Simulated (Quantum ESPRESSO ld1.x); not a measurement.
Results of a calculation; reference values are marked as such.
Po II, configuration [Hg] 6p3. Code: ld1.x of Quantum ESPRESSO 7.5. Model: Dirac Kohn-Sham, relativistic LDA (MacDonald-Vosko exchange, VWN5 correlation), spin-unpolarised, spherical densities, point nucleus; open shells fill j = l - 1/2 first.

Spin-orbit splittings of the eigenvalues, e(l+1/2) - e(l-1/2), with zeta = 2 splitting/(2l+1) and mean radii in bohr:

shell  occ.  splitting (eV)   zeta (eV)  <r> j=l-1/2  <r> j=l+1/2
2p        6            2422        1615      0.05314      0.06226
3p        6           544.8       363.2       0.1592       0.1758
3d       10           115.7       46.29       0.1524       0.1574
4p        6           135.5       90.33       0.3714       0.4063
4d       10           25.42       10.17       0.4085       0.4196
4f       14           5.974       1.707       0.4261       0.4322
5p        6           27.11       18.07       0.8603       0.9483
5d       10           3.452       1.381        1.153        1.193
5f        0       0.0002099  0.00005997        14.35        14.36
6p        3           2.773       1.849        2.422        2.733

Cost: the run behind this took 0.97 s of wall time on one thread (processor not recorded).
